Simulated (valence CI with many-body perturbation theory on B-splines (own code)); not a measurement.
**Which ion has this spectrum?**

A relativistic CI+MBPT calculation for an atom or ion with 7 electrons gives these levels (eV):

```tsv
J	Parity	E	g
3/2	odd	0	1.25
3/2	odd	12330	1.39
5/2	odd	12339	1.10
1/2	odd	12459	0.52
5/2	even	12929	1.37
1/2	even	13138	1.87
3/2	even	13143	1.12
1/2	even	19512	1.95
1/2	odd	19696	0.60
3/2	odd	23338	1.30
3/2	even	23485	0.76
5/2	even	24195	1.16
3/2	odd	24881	1.24
3/2	even	25356	1.55
```

The energies are calculated, and their last digits are not significant.

Question: Which is it?
A. Mc108+
B. Fl107+
C. Cn105+
D. Ts110+

Answer: B. Fl107+, ground level (2s^2 2p1/2^2 2p3/2) J=3/2.

Timing: a run of the calculation behind this took 74 s on one thread of Arm Neoverse V1. The host was shared with other jobs, which can slow a run.
